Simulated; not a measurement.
Values are calculated unless marked as measured or tabulated.
Question: All-electron atom: the einsteinium ion Es30+ in [Xe] 4f14 5d1. Level of theory: non-relativistic Kohn-Sham, PBE, spin-polarised, spherical densities, point nucleus; open shells are filled with parallel spins first (spin-orbit coupling, left out, can overturn this in heavy ions); relativity is left out, which matters for an element this heavy (a radial shooting solver on a logarithmic mesh with Libxc functionals). Some entries of the table are withheld. Estimate them.

orbital  occ.  eigenvalue (hartree)  r(max) (bohr)  <r^2> (bohr^2)
1s up       1             -4331.054        0.01014       0.0003113
1s down     1             -4331.054        0.01014       0.0003113
2s up       1             -788.5907        0.05474        0.004752
2s down     1             -788.5750        0.05474        0.004752
2p up       3             -765.8909        0.04233        0.003482
2p down     3             -765.8787        0.04233        0.003482
3s up       1             -226.4832         0.1472         0.02824
3s down     1             -226.4761         0.1472         0.02824
3p up       3             -215.2264         0.1377         0.02566
3p down     3             -215.2197         0.1377         0.02566
3d up       5             -194.2394         0.1069         0.01926
3d down     5             -194.2290         0.1069         0.01926
4s up       1             -81.21275         0.3167          0.1218
4s down     1             -81.20206         0.3167          0.1218
4p up       3             -75.86412         0.3125          0.1210
4p down     3             -75.85237         0.3125          0.1209
4d up       5             -65.87717         0.2985          0.1169
4d down     5             -65.86276         0.2985          0.1169
4f up       7             -51.98388         0.2483          0.1030
4f down     7             -51.96942         0.2483          0.1030
5s up       1             -38.64467         0.6144          0.4265
5s down     1             -38.56862         0.6141          0.4264
5p up       3             -36.28133         0.6237             (1)
5p down     3             -36.20512         0.6233             (2)
5d up       1             -31.98891         0.6411          0.4774
5d down     0             -31.91323         0.6408          0.4776

Answer: 
(1) 5p up <r^2> (bohr^2): 0.4431
(2) 5p down <r^2> (bohr^2): 0.4431

The calculation behind this took 0.27 s (wall time) on one thread (processor not recorded).
